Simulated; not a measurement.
C$_{3}$H$_{6}$I$_{2}$, SMILES `CC(I)CI`, one more setting.

```yaml
crystal:
  periodic: [false, false, false]
  atoms:
    - {symbol: C, position_ang: [-1.111417, -0.570691, 0.421986]}
    - {symbol: C, position_ang: [0.316771, -0.088736, 0.468519]}
    - {symbol: I, position_ang: [1.644244, -1.792455, 0.753696]}
    - {symbol: C, position_ang: [0.806653, 0.603249, -0.770770]}
    - {symbol: I, position_ang: [-0.207970, 2.488792, -1.063106]}
    - {symbol: H, position_ang: [-1.779849, 0.288732, 0.315745]}
    - {symbol: H, position_ang: [-1.273307, -1.238252, -0.426699]}
    - {symbol: H, position_ang: [-1.377080, -1.102519, 1.334963]}
    - {symbol: H, position_ang: [0.509850, 0.517252, 1.352444]}
    - {symbol: H, position_ang: [1.857765, 0.869034, -0.714305]}
    - {symbol: H, position_ang: [0.614347, 0.025594, -1.672480]}
basis:
  gaussian: {orbitals: STO-3G, point_charges: [{charge: -1.00, position_ang: [6.597, -0.997, -0.579]}]}
hamiltonian: {xc: {name: LC-wPBE}}
```

```sh
$ dft run in.yaml --threads 2 --pin off --events-out ev --progress --plain --max-ram 32768MiB --backend cpu
```

Output, abridged:

```
Functional definition: LC-wPBE
881 factors; integrals over basis functions are off by at most 3.8e-5 eV
271 factors; integrals over basis functions are off by at most 2.1e-6 eV
mean field evaluation 1: about -376082.1064 eV, gradient 2.6e1 eV
mean field evaluation 2: about -376083.9531 eV, gradient 1.9e1 eV
mean field evaluation 4: about -376085.0238 eV, gradient 3.5e-1 eV
mean field evaluation 8: about -376084.9383 eV, gradient 4.0e-3 eV
mean field -376084.93827208 eV, -13820.8665619720 hartree, gradient 2.2e-5 eV, S^2 0.000000; 0 other end points of the search recorded, 0 dependent functions left out
reference -376084.93827208 eV, -13820.8665619721 hartree; 65, 65 occupied and 10, 10 virtual orbitals, 881 factors
Total energy: -376084.93827208 eV, -13820.8665619721 hartree
```

Run time 1.9 s (2 threads of an AMD EPYC 7R13 on a shared host); peak host memory 0.49 GiB.
